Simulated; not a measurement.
Input file for Ga(Cl)3(NH3) anion (Cl3GaH3N), SMILES N.[Cl][Ga]([Cl])[Cl] (of its parts, which are bonded in the computed structure), charge -1, multiplicity 2, PBE0/def2-SVPD. Geometry optimised at PBE-D3(BJ)/def2-SVPD. The spin state was assumed, not searched. The isomer is the one that the SMILES or the coordinates give; other isomers of the formula were not compared.

Input:
```yaml
crystal:
  periodic: [false, false, false]
  atoms:
    - {symbol: Ga, position_ang: [0.00000000, -0.00000000, 0.38468008]}
    - {symbol: Cl, position_ang: [2.11056574, -1.21853570, 0.13611221]}
    - {symbol: Cl, position_ang: [-2.11056574, -1.21853570, 0.13611221]}
    - {symbol: Cl, position_ang: [-0.00000000, 2.43707140, 0.13611221]}
    - {symbol: N, position_ang: [-0.00000000, 0.00000000, -1.79608643]}
    - {symbol: H, position_ang: [-0.00000000, 0.98071455, -2.09806670]}
    - {symbol: H, position_ang: [-0.84932371, -0.49035727, -2.09806670]}
    - {symbol: H, position_ang: [0.84932371, -0.49035728, -2.09806670]}
basis:
  gaussian:
    orbitals: def2-SVPD
hamiltonian:
  xc: {name: PBE0}
total_charge: -1
magnetization: {spin_polarized: true, initial_magnetization: 1}
```

Log of the run:

```
Functional definition: PBE0
integrals: 0.19 GiB planned
1527 factors; integrals over basis functions are off by at most 1.0e-3 eV
mean field: 1.75 GiB planned
mean field evaluation 1: about -91449.6110 eV, gradient 2.4e1 eV
mean field evaluation 2: about -91448.2460 eV, gradient 3.2e1 eV
mean field evaluation 4: about -91451.9280 eV, gradient 7.2e-1 eV
mean field evaluation 8: about -91451.9573 eV, gradient 1.1e-1 eV
mean field evaluation 16: about -91451.9573 eV, gradient 7.1e-5 eV
mean field -91451.95734106 eV, -3360.7974439210 hartree, gradient 7.1e-5 eV, S^2 0.752680; 0 other end points of the search recorded, 0 dependent functions left out
reference -91451.95737709 eV, -3360.7974452449 hartree; 47, 46 occupied and 116, 117 virtual orbitals, 1527 factors
Total energy: -91451.95737709 eV, -3360.7974452449 hartree
```

Self-consistency was reached.

Cost: around 23 core-seconds (rough).
